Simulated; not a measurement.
C₈H₂₁N₃Sn⁺, that is Sn(vinyl)(NHEt)3 with one electron fewer, relaxed as a doublet with UKS PBE-D4/def2-SVP, starting from the PBE-D4/def2-SVP geometry of the neutral singlet. Force threshold 0.03 eV/Å.

In the def2 sets Sn takes a core potential; there is no spin–orbit coupling. The relaxation made no stability test and no search for a lower SCF solution.

Start:

```xyz
33

Sn    0.054    0.063    0.015
C     1.109    1.714    0.918
C     1.934    1.489    1.957
H     0.966    2.741    0.535
H     2.089    0.472    2.361
H     2.490    2.307    2.453
N     1.032   -1.604    0.747
C     0.382   -2.907    0.666
C     0.347   -3.549   -0.726
H     2.014   -1.649    0.446
H     0.883   -3.606    1.377
H    -0.660   -2.787    1.035
H    -0.249   -2.930   -1.432
H    -0.112   -4.560   -0.701
H     1.370   -3.654   -1.147
N    -0.169    0.230   -2.045
C     0.281    1.445   -2.718
C     1.799    1.627   -2.845
H     0.193   -0.607   -2.521
H    -0.174    1.481   -3.737
H    -0.151    2.322   -2.183
H     2.280    1.672   -1.844
H     2.058    2.558   -3.392
H     2.253    0.775   -3.396
N    -1.876   -0.287    0.648
C    -2.322    0.136    1.970
C    -2.565    1.641    2.145
H    -2.541   -0.018   -0.088
H    -3.260   -0.413    2.226
H    -1.573   -0.207    2.718
H    -1.628    2.215    1.982
H    -2.939    1.881    3.163
H    -3.317    2.007    1.415
```

| step | energy (eV) | largest force component (eV/Å) | SCF passes |
| --- | --- | --- | --- |
| 1 | -18905.8121 | 0.922 | 53 |
| 2 | -18905.9423 | 0.593 | 32 |
| 3 | -18905.9631 | 0.588 | 31 |
| 4 | -18905.9977 | 0.491 | 26 |
| 5 | -18906.0203 | 0.205 | 31 |
| 6 | -18906.0409 | 0.165 | 31 |
| 7 | -18906.0520 | 0.175 | 30 |
| 8 | -18906.0601 | 0.175 | 26 |
| 9 | -18906.0683 | 0.174 | 26 |
| 10 | -18906.0758 | 0.121 | 27 |
| 11 | -18906.0787 | 0.176 | 28 |
| 13 | -18906.0845 | 0.108 | 27 |
| 15 | -18906.0884 | 0.078 | 30 |
| 17 | -18906.0914 | 0.122 | 28 |
| 19 | -18906.0957 | 0.162 | 31 |
| 21 | -18906.0984 | 0.134 | 30 |
| 23 | -18906.1029 | 0.113 | 30 |
| 25 | -18906.1072 | 0.093 | 30 |
| 27 | -18906.1105 | 0.087 | 30 |
| 29 (rejected) | -18906.1104 | 0.108 | 32 |
| 31 (rejected) | -18906.1084 | 0.296 | 31 |
| 32 | -18906.1141 | 0.027 | 30 |

Force components are those of the run's own axes.

End:

```tsv
atom	x (Å)	y (Å)	z (Å)
Sn1	-0.155	0.535	0.395
C2	0.984	2.049	1.365
C3	2.041	1.722	2.129
H4	0.658	3.095	1.236
H5	2.376	0.681	2.281
H6	2.626	2.503	2.648
N7	1.045	-1.205	0.397
C8	0.499	-2.535	0.259
C9	0.792	-3.202	-1.088
H10	2.028	-1.131	0.097
H11	0.931	-3.168	1.076
H12	-0.592	-2.482	0.470
H13	0.335	-2.624	-1.918
H14	0.377	-4.228	-1.108
H15	1.882	-3.277	-1.282
N16	-0.196	0.733	-1.685
C17	0.830	1.365	-2.493
C18	1.739	0.380	-3.237
H19	-0.763	0.053	-2.212
H20	0.321	2.020	-3.242
H21	1.428	2.044	-1.849
H22	2.299	-0.257	-2.522
H23	2.471	0.929	-3.863
H24	1.155	-0.284	-3.907
N25	-1.957	-0.263	0.929
C26	-2.559	0.112	2.219
C27	-3.086	1.544	2.309
H28	-2.641	-0.187	0.163
H29	-3.386	-0.608	2.410
H30	-1.812	-0.075	3.020
H31	-2.265	2.282	2.178
H32	-3.553	1.738	3.296
H33	-3.851	1.743	1.530
```

By distances, no bond broke or formed. The bond that changes most is Sn1–N7, from 2.07 to 2.11 Å (atoms count from 1).

No frequencies were taken in this run, so the end may be a saddle point.

Run time 79 s (2 threads of AMD EPYC 7R13 on a shared host and a share (18 GiB) of an NVIDIA H100 80GB HBM3), peak host memory 0.95 GiB.
